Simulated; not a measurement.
Species: Zr+. Configuration: [Ar] 3d10 4s2 4p(1/2: 1, 3/2: 4) 4d(3/2: 2, 5/2: 0) 5s2 (not the ground configuration). Method: Dirac Kohn-Sham, relativistic LDA (MacDonald-Vosko exchange, VWN5 correlation), spin-unpolarised, spherical densities, finite nucleus; Fermi nuclear charge, rms radius 4.2694 fm; computed with a radial shooting solver on a logarithmic mesh with Libxc functionals.

Radial electron density D(r) = 4 pi r^2 rho(r):

```
   r/bohr * D(r) (the largest magnitude, 61.1, reaches the edge; | marks zero)
 0.005252 |          *
 0.006065 |            *
 0.007004 |               *
 0.008089 |                  *
 0.009268 |                      *
   0.0107 |                          *
  0.01236 |                              *
  0.01428 |                                  *
  0.01649 |                                      *
  0.01904 |                                         *
  0.02199 |                                           *
  0.02539 |                                            *
  0.02933 |                                            *
   0.0336 |                                           *
   0.0388 |                                        *
  0.04481 |                                      *
  0.05176 |                                     *
  0.05977 |                                      *
  0.06903 |                                         *
  0.07972 |                                             *
  0.09207 |                                                  *
   0.1063 |                                                      *
   0.1218 |                                                      *
   0.1407 |                                                   *
   0.1625 |                                            *
   0.1876 |                                      *
   0.2167 |                                 *
   0.2503 |                                 *
    0.289 |                                    *
   0.3338 |                                       *
   0.3855 |                                        *
   0.4417 |                                    *
   0.5101 |                             *
   0.5891 |                    *
   0.6803 |             *
   0.7857 |         *
   0.9074 |       *
    1.048 |       *
     1.21 |      *
    1.398 |     *
    1.601 |    *
    1.849 |  *
    2.136 | *
    2.466 | *
    2.848 |*
     3.29 |*
    3.799 |*
    4.388 *
    5.067 *
    5.805 *
    6.705 *
    7.743 *
    8.942 *
```

D(r) has 3 maxima, at r = 0.0262, 0.115, 0.367 bohr, and minima at 0.0530, 0.237 bohr, inside which lie 2.06, 11.12 electrons.

The run behind this took 0.23 s of wall time on one thread (processor not recorded).
